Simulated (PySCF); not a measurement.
A PySCF script (with the pyscf-properties extension) for the NMR shieldings of SMILES [BH3-][N@H+](C)[Si](C)(C)CC, C5H18BNSi, on a GFN2-xTB geometry:

```python
import basis_set_exchange as bse
import numpy as np
from pyscf import gto, dft
from pyscf.prop import nmr

atoms = """
B     2.094040   -1.082183   -0.890461
N     1.508939    0.184071    0.012567
C     2.027496    0.087147    1.372025
Si   -0.280328    0.427479   -0.119372
C    -0.752411    1.730158    1.199466
C    -0.587109    1.154115   -1.849505
C    -1.146741   -1.238190    0.202520
C    -2.666433   -1.179478    0.055991
H     3.278849   -0.930922   -0.920256
H     1.774752   -2.082523   -0.329596
H     1.602808   -0.984514   -1.973281
H     1.977226    0.958046   -0.444997
H     3.102069   -0.086176    1.340911
H     1.565876   -0.765294    1.864191
H     1.823509    0.989518    1.951987
H    -1.763180    2.084414    1.026578
H    -0.719544    1.330427    2.208761
H    -0.100273    2.599331    1.166205
H    -0.183442    2.158691   -1.946672
H    -1.649353    1.210057   -2.064678
H    -0.126027    0.535778   -2.612944
H    -0.905855   -1.602709    1.203459
H    -0.748940   -1.975549   -0.494550
H    -3.096259   -0.461390    0.750361
H    -3.107173   -2.153818    0.256949
H    -2.943540   -0.883872   -0.952383
"""
names = dict.fromkeys(["B", "N", "C", "Si", "H"], "pcSseg-1")
basis = {el: gto.basis.parse(bse.get_basis(n, elements=[el], fmt="nwchem")) for el, n in names.items()}
mol = gto.M(atom=atoms, basis=basis, charge=0, verbose=0)
mf = dft.RKS(mol, xc="PBE0")
mf.grids.level = 2
mf.grids.alignment = dft.numint.BLKSIZE   # the property module wants whole blocks of grid points
mf.conv_tol = 1e-9
mf.kernel()

calc = nmr.RKS(mf)   # GIAO
C = mf.mo_coeff
Co = C[:, mf.mo_occ > 0]
resp = mf.gen_response(singlet=True, hermi=2)
def vind(x):   # induced exchange potential for any number of trial vectors
    d = np.einsum("pi,xij,qj->xpq", C, 2 * x.reshape(-1, C.shape[1], Co.shape[1]), Co, optimize=True)
    return np.einsum("xpq,pi,qj->xij", resp(d - d.transpose(0, 2, 1)), C, Co, optimize=True).ravel()
mo1, _ = nmr.rhf.solve_mo1(calc, with_cphf=vind)
sigma = calc.kernel(mo1)
for i, s in enumerate(sigma):   # ppm
    w = np.linalg.eigvalsh((s + s.T) / 2)
    print("%2d %-2s iso %8.1f  s11 %8.1f  s22 %8.1f  s33 %8.1f" % (i, mol.atom_pure_symbol(i), w.mean(), *w))
```

Problem. Give the expected output.

Solution. 
```
 0 B  iso    122.1  s11    104.4  s22    108.4  s33    153.6
 1 N  iso    228.8  s11    206.5  s22    228.2  s33    251.6
 2 C  iso    149.7  s11    124.8  s22    138.7  s33    185.7
 3 Si iso    324.6  s11    312.4  s22    325.5  s33    335.8
 4 C  iso    188.8  s11    183.0  s22    190.1  s33    193.3
 5 C  iso    190.6  s11    186.8  s22    187.4  s33    197.5
 6 C  iso    180.5  s11    176.3  s22    178.4  s33    186.7
 7 C  iso    178.8  s11    173.4  s22    174.6  s33    188.4
 8 H  iso     29.7  s11     26.4  s22     27.7  s33     35.1
 9 H  iso     30.0  s11     26.4  s22     28.7  s33     35.0
10 H  iso     29.7  s11     25.8  s22     28.0  s33     35.3
11 H  iso     30.3  s11     25.2  s22     25.6  s33     40.0
12 H  iso     28.9  s11     24.1  s22     26.9  s33     35.8
13 H  iso     29.4  s11     25.5  s22     28.3  s33     34.5
14 H  iso     29.4  s11     23.5  s22     29.0  s33     35.7
15 H  iso     31.5  s11     27.1  s22     29.2  s33     38.3
16 H  iso     31.5  s11     27.5  s22     29.0  s33     38.0
17 H  iso     31.8  s11     27.8  s22     29.0  s33     38.6
18 H  iso     31.8  s11     27.5  s22     29.2  s33     38.8
19 H  iso     31.6  s11     26.5  s22     29.6  s33     38.6
20 H  iso     30.8  s11     25.3  s22     29.0  s33     37.9
21 H  iso     31.0  s11     25.4  s22     30.9  s33     36.5
22 H  iso     30.1  s11     24.1  s22     30.1  s33     36.2
23 H  iso     31.0  s11     25.7  s22     30.4  s33     37.0
24 H  iso     30.3  s11     24.8  s22     27.4  s33     38.6
25 H  iso     30.9  s11     25.5  s22     30.2  s33     37.0
```

These numbers come from an equivalent density-fitted implementation of the same equations, which agrees with the script to about 0.01 ppm for H and up to a few tenths of a ppm for heavy atoms, so last digits may differ.

Size and cost of the density-fitted run: 233 basis functions, 50 s wall time on 1 thread of an Arm Neoverse V2, shared host; peak memory 1.1 GiB.
